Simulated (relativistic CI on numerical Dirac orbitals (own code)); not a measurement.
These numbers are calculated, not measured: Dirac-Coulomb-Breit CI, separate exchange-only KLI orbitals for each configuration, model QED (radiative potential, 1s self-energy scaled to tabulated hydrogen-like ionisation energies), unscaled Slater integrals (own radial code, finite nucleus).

The strongest absorption lines from the ground level of an ion, among the configurations computed and to levels below about 21600 eV (vacuum wavelength in Å, gf): 0.5783 (0.085), 0.5885 (0.063), 0.6526 (1.8e-05), 0.7428 (0.28), 0.7848 (0.27), 3.7352 (0.35), 46.195 (0.008).

(1) Which ion is it?
A. Rn LXXXV
B. Rn LXXXIII
C. Au LXXVI
D. Rn LXXXI

Answers

(1) B. Rn LXXXIII has 4 electrons and the ground level 2s² ¹S0; the strongest line goes to 2s2p ¹P°1. The pattern of lines fixes the number of electrons, and along that sequence the line energies rise steadily with the charge (about as its square where n changes within one kind of shell, about linearly where n is kept but much faster in heavy ions where fine structure, which grows about as Z⁴, sets the gap, and irregularly where shells cross), which fixes Z. Configurations outside the model, such as inner-shell arrays, can give stronger lines. At this charge energies of transitions that change n are usually good to better than 1 %, and those within a shell (Δn = 0) to a few per cent.

LS names give the leading component of a level, which can be under half, so a name can repeat, a term be missing and a line seem to break the LS rules.

The run behind this took 0.83 s of wall time on one thread (processor not recorded).
